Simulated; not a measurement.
Isolated molecules relaxed with PBE0-D4/def2-TZVP; ΔE leaves out vibrations. CBS: MP2 limit from def2 TZ/QZ plus the TZ coupled-cluster correction, frozen cores. This one scheme is used for every species. DFT in def2-TZVPP. Each species was taken in one conformer, which may not be the lowest.

Reaction (ligand exchange at the Si–O bond): `C[Si](F)(F)[O][AlH2]` + H–F → `C[Si](F)(F)F` + `[OH][AlH2]`

```
             level  ΔE (kJ/mol)
            PBE-D4        -17.6
         r2SCAN-D4        -18.6
           ωB97M-V        -16.0
              PBE0        -17.3
     HF/def2-TZVPP        -13.2
    MP2/def2-TZVPP        -11.8
SCS-MP2/def2-TZVPP        -13.3
     MP2/CBS(def2)        -10.6
```

(1) What does CCSD(T)/CBS give? (Estimate.)

Largest T1 diagnostic among the species: 0.012.

## Answers

(1) Computed: -11.0 kJ/mol. The listed levels differ from it by -6.6, -7.6, -5.0, -6.3, -2.2, -0.8, -2.3, 0.4 kJ/mol.

The D4 term adds +8.4 kJ/mol with B3LYP and +4.9 kJ/mol with PBE0; it sums over pairs of atoms, weighted by their polarisabilities, and B3LYP, whose exchange is more repulsive, gets the larger term. From PBE to PBE0 (25 % exact exchange), in def2-TZVPP and without D4, ΔE moves by +5.6 kJ/mol.

B3LYP here is the variant with VWN-RPA as its local correlation; programs differ in this.

CCSD(T)/CBS has its own doubt, a few kJ/mol and more with outer-core shells, so smaller differences from it don't rank the levels.

Wall-clock times of runs on species here (2 to 11 atoms): PBE-D4/def2-TZVPP single point (4 runs), 0.2 to 1.6 s each on 2 to 4 threads; PBE0-D4/def2-TZVP vibrational analysis (3 runs), 1.2 to 71 s each on 2 threads. The processor was AMD EPYC 9R45 (where recorded). Some hosts were shared, so the times are rough. The program was a development build.
